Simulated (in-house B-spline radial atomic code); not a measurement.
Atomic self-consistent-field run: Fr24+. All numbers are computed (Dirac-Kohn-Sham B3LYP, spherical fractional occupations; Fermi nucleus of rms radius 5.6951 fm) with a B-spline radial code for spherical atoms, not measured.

Command:
```bash
python run_scf.py task.json out
```
Settings (nuclear radius in fm, mass in u):
```
Z                87
configuration    [Kr] 4d10 4f14 5s2 5p1
hamiltonian      dirac
method           b3lyp
spin_polarised   False
nucleus          fermi
rms_radius       5.6951
atomic_mass      223.01973
speed_of_light   137.035999084
```

Output (hartree, bohr):
```
 radial grid: 61 intervals, B-splines of order 8, outer radius 5.8704 bohr

 iter        energy (Eh)    residual
    1      -23904.939006    5.25e+00
    2      -24030.315505    2.99e+00
    3      -24081.088430    7.63e-01
    4      -24084.852385    1.76e-01
    5      -24084.989534    9.95e-02
    6      -24085.059116    6.84e-03
    7      -24085.059235    1.51e-04
    8      -24085.059235    4.05e-06
    9      -24085.059235    1.05e-07

 total energy                    -24085.05924
 kinetic                           28702.9273
 electron-nucleus                 -60049.2736
 Hartree                            7670.4956
 exact exchange                      -80.0156
 exchange-correlation               -329.1929

 first-order corrections (not in the total)
   Gaunt                            34.1044
   retardation                      -3.6004
   frequency dependence             -0.7484
   self-energy                      26.7484
   Uehling                          -6.1474
   Wichmann-Kroll                    0.3058
   recoil                            0.0347

 orbital      occ     eigenvalue          <r>       <r^2>       <1/r>       r_max    small
 1s1/2      2.000     -3743.7842    0.0148048 0.000305769     111.262    0.008955  1.12e-01
 2s1/2      2.000      -703.9761    0.0614661  0.00454271      27.827     0.05276  2.61e-02
 2p1/2      2.000      -678.6695    0.0501058  0.00316408     27.7852     0.03816  2.62e-02
 2p3/2      4.000      -571.6581    0.0596475  0.00433454     21.3696     0.04645  2.26e-02
 3s1/2      2.000      -190.6346     0.159665   0.0293206     10.1884      0.1485  8.90e-03
 3p1/2      2.000      -179.0818     0.150419   0.0264784     10.1002      0.1379  8.85e-03
 3p3/2      4.000      -154.6896     0.167644   0.0326604     8.41264      0.1544  7.81e-03
 3d3/2      4.000      -135.9433     0.145043   0.0246861     8.31279      0.1193  7.69e-03
 3d5/2      6.000      -130.8578     0.150205   0.0263463     7.95325      0.1238  7.42e-03
 4s1/2      2.000       -62.4932     0.348019    0.136752     4.37186      0.3312  3.18e-03
 4p1/2      2.000       -57.3378     0.347202    0.137176     4.26567      0.3277  3.08e-03
 4p3/2      4.000       -51.0572     0.380993    0.164703     3.69346      0.3599  2.70e-03
 4d3/2      4.000       -42.6996     0.379049    0.165304     3.51664      0.3485  2.50e-03
 4d5/2      6.000       -41.5130      0.38928    0.174074      3.3931       0.358  2.40e-03
 4f5/2      6.000       -30.5674     0.379784    0.168246      3.1271      0.3076  2.08e-03
 4f7/2      8.000       -30.2678     0.384687    0.172415     3.08154      0.3118  2.04e-03
 5s1/2      2.000       -27.7044     0.691101    0.531642     2.07059      0.6749  1.15e-03
 5p1/2      0.333       -25.4541     0.711356     0.56501     1.98742       0.692  1.09e-03
 5p3/2      0.667       -23.6669     0.763978    0.651079     1.79838      0.7479  9.90e-04
```

Time taken, with all properties: 2.6 s on 1 thread of AMD EPYC 7R43 64-Core Processor, on a shared host.

For the Dirac Hamiltonian the kinetic term is c α·p + (β - 1)c².

Caution: exact exchange at fractional occupations of open shells leaves self-interaction of up to several eV.
